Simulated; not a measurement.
Ac8+, 81 electrons, occupied as [Hg] 6p1. Calculated with a radial shooting solver on a logarithmic mesh with Libxc functionals: scalar-relativistic Kohn-Sham, LDA (Slater exchange, Perdew-Wang correlation), spin-polarised, spherical densities, point nucleus; open shells are filled with parallel spins first (spin-orbit coupling, left out, can overturn this in heavy ions).

Local quantities along the radius. ELF = 1/(1 + alpha^2) is the electron localisation function; alpha = (tau - tau_W)/tau_unif compares the Pauli kinetic energy density with that of the uniform gas (summed over spins); 4 pi r^2 rho is in e/bohr; r v_xc is r times the local exchange-correlation potential of spin up (hartree bohr); s = |grad rho|/(2 (3 pi^2)^(1/3) rho^(4/3)) is the reduced gradient. tau is taken from the large components.

r (bohr),ELF,alpha,4 pi r^2 rho,r v_xc,s
0.0006522,1.000,0.01845,10.41,-0.08036,1.188
0.0008699,1.000,0.02017,15.51,-0.1010,1.008
0.00117,0.999,0.02270,23.03,-0.1272,0.8688
0.00156,0.999,0.02635,33.22,-0.1583,0.7702
0.002081,0.999,0.03192,46.82,-0.1953,0.7015
0.002775,0.998,0.04084,63.92,-0.2386,0.6585
0.003731,0.997,0.05656,84.27,-0.2888,0.6387
0.004976,0.993,0.08487,104.3,-0.3414,0.6422
0.006637,0.980,0.1418,120.2,-0.3942,0.6676
0.008852,0.933,0.2669,127.2,-0.4424,0.7097
0.0119,0.759,0.5632,122.9,-0.4830,0.7426
0.01587,0.455,1.095,113.8,-0.5188,0.6819
0.02117,0.336,1.406,114.8,-0.5733,0.4639
0.02824,0.503,0.9946,137.1,-0.6699,0.2908
0.03796,0.720,0.6235,167.3,-0.7907,0.3192
0.05063,0.697,0.6596,168.8,-0.8743,0.4359
0.06753,0.423,1.168,143.0,-0.9123,0.4494
0.09007,0.407,1.207,142.1,-1.004,0.2362
0.1211,0.683,0.6812,165.1,-1.167,0.2631
0.1615,0.589,0.8356,136.2,-1.209,0.4502
0.2154,0.301,1.524,98.85,-1.202,0.2974
0.2873,0.627,0.7706,114.7,-1.394,0.1816
0.3863,0.674,0.6948,95.37,-1.454,0.4275
0.5152,0.341,1.391,48.69,-1.294,0.5373
0.6872,0.515,0.9700,34.99,-1.291,0.3303
0.9166,0.659,0.7193,25.34,-1.288,0.5200
1.232,0.445,1.116,11.46,-1.127,0.8080
1.644,0.408,1.204,4.184,-0.9500,1.172
2.192,0.415,1.186,1.006,-0.7033,2.396
2.924,0.089,3.206,0.09502,-0.3847,7.093
3.931,0.001,31.89,0.002047,-0.1322,33.50

On this mesh the ELF has minima near r = 0.021, 0.078, 0.22, 0.60, 1.4 bohr, which separate the shells, and maxima near 0.044 (0.74), 0.14 (0.70), 0.33 (0.72), 0.92 (0.66), 1.9 (0.45).

Self-consistent cycle (total energy in hartree, residual of the potential): 1: -25598.06933, 4e+01; 2: -25656.73800, 2e+01; 3: -25676.56249, 1e+00; 4: -25676.40138, 2e+00; 5: -25676.49319, 3e-02; 6: -25676.49497, 7e-03; 7: -25676.49500, 8e-03; 8: -25676.49503, 1e-03; 9: -25676.49503, 6e-04; 10: -25676.49504, 6e-06; 11: -25676.49504, 7e-06; 12: -25676.49504, 2e-06; 13: -25676.49504, 6e-09.

Timing: the run behind this needed 0.45 s of wall time on one thread (processor not recorded).
